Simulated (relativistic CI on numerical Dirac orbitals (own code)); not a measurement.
# Charge states of francium

Computed by Dirac-Coulomb-Breit CI, separate exchange-only KLI orbitals for each configuration, model QED, valence Slater integrals scaled by 0.9 (own radial code, finite nucleus).

Each species is treated in one configuration, given outside its closed core. Radial values are for the open shell of highest l, unscaled and averaged over j; ζ includes the Breit term. Labels give the leading LS character, summed over repeated terms.

```tsv
Ion	Configuration	Its lowest level	LS weight (%)	ζ (cm⁻¹)	g_J	g√(J(J+1))	⟨r⟩ (bohr)	⟨r²⟩ (bohr²)
Fr⁷²⁺	3s²3p³	J = 3/2 (mixed)	49	4.223e+06	1.324	2.56	0.1483	0.0256
Fr⁷³⁺	3s²3p²	³P0	68	4.263e+06		0.00	0.1477	0.02539
Fr⁷⁴⁺	3s²3p	²P°1/2	100	4.303e+06	0.638	0.55	0.1471	0.02518
Fr⁷⁵⁺	3s²	¹S0	100			0.00		
Fr⁷⁶⁺	3s	²S1/2	100		1.974	1.71	0.147	0.0248
Fr⁷⁷⁺	2s²2p⁶	¹S0	100			0.00		
Fr⁷⁸⁺	2s²2p⁵	²P°3/2	100	1.602e+07	1.284	2.49	0.0551	0.003737
Fr⁷⁹⁺	2s²2p⁴	³P2	67	1.621e+07	1.287	3.15	0.0548	0.003695
Fr⁸⁰⁺	2s²2p³	J = 3/2 (mixed)	49	1.64e+07	1.290	2.50	0.05451	0.003654
Fr⁸¹⁺	2s²2p²	³P0	67	1.66e+07		0.00	0.05422	0.003614
Fr⁸²⁺	2s²2p	?	?	?	?	?	?	?
Fr⁸³⁺	2s²	¹S0	100			0.00		
Fr⁸⁴⁺	2s	²S1/2	100		1.927	1.67	0.05894	0.004165
Fr⁸⁵⁺	1s²	¹S0	100			0.00
```

Task: Fill in the row of Fr⁸²⁺.

Result: Its lowest level ²P°1/2; LS weight (%) 100; ζ (cm⁻¹) 1.68e+07; g_J 0.592; g√(J(J+1)) 0.51; ⟨r⟩ (bohr) 0.05394; ⟨r²⟩ (bohr²) 0.003575.

Cost: 14 timed runs behind this needed 0.03 to 0.05 s of wall time each (median 0.04 s), on one thread (processor not recorded).
